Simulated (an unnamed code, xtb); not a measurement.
PBE against B3LYP (VWN5) for C2H6Si (SMILES C=C[SiH3]), multiplicity 1. Each level is taken at its own relaxed geometries (xtb for GFN2-xTB; the unnamed code for the rest; where no basis is named, def2-TZVP; correlated levels with the program's default frozen cores; DFT functionals carry a dispersion term only where D3 is named).

The structure compared is the lowest at B3LYP (VWN5) among those that both levels reach and that pass the checks made (modes over 15 cm⁻¹, clear bonding, no singlet with degenerate open orbitals and, where defined, T1 under 0.022 for singlets or 0.03 for open shells and <S²> within 0.1 of the pure value). Its geometry at B3LYP (VWN5):

```xyz
9

C      1.5530    -0.0467    -0.0628
C      0.3815     0.5569    -0.2583
Si    -1.2693    -0.2065     0.1562
H      1.6219    -1.0441     0.3599
H      2.4971     0.4258    -0.3161
H      0.3915     1.5578    -0.6868
H     -2.0029     0.6299     1.1390
H     -1.0560    -1.5584     0.7268
H     -2.1167    -0.3148    -1.0578
```
Charge 0, spin multiplicity 1.

| quantity | GFN2-xTB | PBE | B3LYP (VWN5) | MP2 | PBE − B3LYP (VWN5) |
|---|---|---|---|---|---|
| mean C–C bond (Å) | 1.324 | 1.340 | 1.332 | 1.340 | +0.008 |
| mean C–H bond (Å) | 1.081 | 1.095 | 1.087 | 1.086 | +0.008 |
| mean C–Si bond (Å) | 1.881 | 1.869 | 1.865 | 1.864 | +0.004 |
| mean Si–H bond (Å) | 1.465 | 1.497 | 1.484 | 1.480 | +0.013 |
| highest mode (cm⁻¹) | 3095 | 3126 | 3187 | 3245 | -61 |
| harmonic zero-point energy (kcal/mol) | 40.41 | 40.61 | 41.88 | 42.51 | -1.27 |

The ab initio and DFT runs are restricted. MP2 started from a stationary point reached with B3LYP (VWN5)/def2-TZVP. Only some starts were tried; other isomers or loose complexes may lie lower. Modes are matched by rank, not by symmetry. 

B3LYP (VWN5) is itself an approximate functional, so these are differences between two approximations. Differences are taken before rounding.
Bonds are judged by distance (1.2 times the sum of covalent radii, 1.32 for bridging hydrogen, 1.5 where pieces are held stiffly; atoms across a flat four-ring of two O, N, S or halogen bridges, and doubly bridged s-block atoms, are not joined).
